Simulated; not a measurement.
The numbers below are computed, except where a source is named.
All-electron atom: Cn I in [Rn] 5f14 6d9 7s2 7d1 (a chosen configuration; the ground configuration is not known).

Level of theory: scalar-relativistic Kohn-Sham, BLYP, spin-polarised, spherical densities, point nucleus; open shells are filled with parallel spins first (spin-orbit coupling, left out, can overturn this in heavy ions) (a radial shooting solver on a logarithmic mesh with Libxc functionals).

Energy parts (hartree):
part                        energy
total                  -47071.5427
kinetic                 63580.4234
electron-nucleus      -126660.5700
Hartree                 16695.0055
exchange-correlation     -686.4017

Orbitals (lengths in bohr, moments of r in powers of bohr; r(90%) holds 90 % of the orbital's charge):
orbital  occ.  eigenvalue (hartree)  r(90%)
1s down     1             -7122.807  0.0186
1s up       1             -7122.807  0.0186
2s up       1             -1450.810  0.0648
2s down     1             -1450.808  0.0648
2p up       3             -1080.063  0.0685
2p down     3             -1080.061  0.0685
3s up       1             -388.4856   0.158
3s down     1             -388.4850   0.158
3p up       3             -289.8373   0.176
3p down     3             -289.8367   0.176
3d up       5             -231.9226   0.167
3d down     5             -231.9215   0.167
4s up       1             -110.9261   0.327
4s down     1             -110.9248   0.327
4p up       3             -79.11658   0.371
4p down     3             -79.11549   0.371
4d up       5             -57.08687   0.392
4d down     5             -57.08558   0.392
4f up       7             -36.62898   0.384
4f down     7             -36.62773   0.384
5s up       1             -28.83668   0.634
5s down     1             -28.83379   0.634
5p up       3             -18.28627   0.742
5p down     3             -18.28370   0.742
5d up       5             -10.27561   0.853
5d down     5             -10.27309   0.852
6s up       1              -5.35399    1.30
6s down     1              -5.34459    1.30
5f up       7              -2.95646    1.07
5f down     7              -2.95203    1.07
6p up       3              -2.54232    1.66
6p down     3              -2.52509    1.66
7s up       1              -0.57524    3.34
6d up       5              -0.56603    2.53
7s down     1              -0.56146    3.37
6d down     4              -0.54624    2.55
7d up       1              -0.02361    15.1

The highest occupied level is 7d up at -0.643 eV. Summed over all electrons, <r^2> = 185.4 bohr^2, which gives a Langevin (diamagnetic) susceptibility term of -147 x 10^-6 cm^3/mol. Spin moment in Bohr magnetons: 2. The density falls to 0.001 e/bohr^3 at r = 4.11 bohr.

Run time: the run behind this took 0.72 s on one thread (processor not recorded).
